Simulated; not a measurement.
Reactions of H3NZn (`[NH2][ZnH]`).

Program: an electronic-structure code. Geometries: PBE0-D4/def2-TZVP. ΔE: electronic, gas phase. CCSD(T)/CBS adds triple-zeta CCSD(T) − MP2 to the extrapolated MP2 energy (def2 sets, frozen cores). This one scheme is used for every species. DFT in def2-TZVPP. B3LYP here is the variant with VWN-RPA as its local correlation; programs differ in this. For Br outer-core shells are correlated without core-valence functions, which leaves a few kJ/mol of doubt a bond. Scalar relativity is left out up to krypton. One conformer a species, not always the lowest.

```tsv
reaction	ωB97M-V (kcal/mol)	B3LYP-D4 (kcal/mol)	CCSD(T)/CBS(def2) (kcal/mol)
`[NH2][ZnH]` + `[SiH3][O][ZnH]` → `[NH2][Zn][O][SiH3]` + `[ZnH2]`	4.7	4.8	4.5
`[NH2][ZnH]` + HBr → `[ZnH][Br]` + NH₃	-34.0	-33.4	-34.0
`[NH2][ZnH]` + `BS` → `B[S][ZnH]` + NH₃	-17.8	-16.9	-18.2
`[NH2][ZnH]` + `C#CCOC` → `CO[CH2][ZnH]` + `C#CN`	18.8	18.0	21.5
```

Largest T1 diagnostic: 0.017, for `B[S][ZnH]`.

Wall times of runs on species here: PBE0-D4/def2-TZVP vibrational analysis (11 runs), 3.5 s to 1.9 min each. They ran on 2 to 4 threads of various AMD EPYC and Arm Neoverse processors (where recorded). Some shared hosts; development build.
